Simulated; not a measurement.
All-electron atom: Fm IV in [Rn] 5f(up 5.875, down 5.125) (fractional occupations, a model configuration). Method: non-relativistic Kohn-Sham, PBE, spin-polarised, spherical densities, point nucleus; relativity is left out, which matters for an element this heavy; computed with a radial shooting solver on a logarithmic mesh with Libxc functionals.

Radial electron density D(r) = 4 pi r^2 rho(r):

```
   r/bohr * D(r) (the largest magnitude, 185, reaches the edge; | marks zero)
 0.001623 |    *
 0.002182 |       *
  0.00291 |            *
 0.003913 |                  *
 0.005261 |                         *
 0.007073 |                                *
 0.009433 |                                     *
  0.01268 |                                      *
  0.01705 |                                   *
  0.02274 |                                    *
  0.03058 |                                            *
  0.04111 |                                                      *
  0.05527 |                                                     *
  0.07372 |                                                *
  0.09911 |                                                    *
   0.1333 |                                                    *
   0.1792 |                                       *
   0.2389 |                                        *
   0.3213 |                                    *
   0.4319 |                 *
   0.5807 |              *
   0.7745 |            *
    1.041 |      *
      1.4 |   *
    1.867 | *
    2.511 *
    3.375 *
    4.538 *
```

D(r) has 5 maxima, at r = 0.0114, 0.0467, 0.115, 0.265, 0.629 bohr, and minima at 0.0191, 0.0761, 0.199, 0.511 bohr, inside which lie 1.89, 11.43, 31.32, 62.06 electrons.

The calculation behind this took 0.2 s on one thread (processor not recorded).
